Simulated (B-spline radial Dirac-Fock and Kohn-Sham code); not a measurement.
# The L3-M23M23 Auger spectrum of Fr⁷⁺

System: francium as Fr⁷⁺ in the configuration 1s2 2s2 2p6 3s2 3p6 3d10 4s2 4p6 4d10 4f14 5s2 5p6 5d10 6s2.

Calculated with a radial atomic solver, using Dirac-Fock ΔSCF + Breit + QED. The two-hole levels come from diagonalising the Coulomb interaction among the jj configurations; intensities are independent-particle Coulomb rates. Kinetic energies are from the vacuum level. The model has no electron correlation.

```tsv
kinetic energy (eV)	J	leading jj holes (weight)	leading LS term (weight)	intensity (%)
6186.8	0	M2M2 (1.00)	³P0 (0.65)	0.0
6855.6	2	M2M3 (1.00)	¹D2 (0.68)	32.3
6867.3	1	M2M3 (1.00)	³P1 (1.00)	14.2
7502.0	0	M3M3 (1.00)	¹S0 (0.65)	12.7
7525.0	2	M3M3 (1.00)	³P2 (0.68)	40.9
```

The strongest line, by its leading LS label ³P2, lies at 7525.0 eV. The mean weight of the leading component is 1.00 in jj and 0.73 in LS coupling, so jj labels describe these levels better.

Run: 78 s of CPU time on 1 thread of Intel(R) Xeon(R) Platinum 8488C (shared host), peak memory 0.60 GiB.
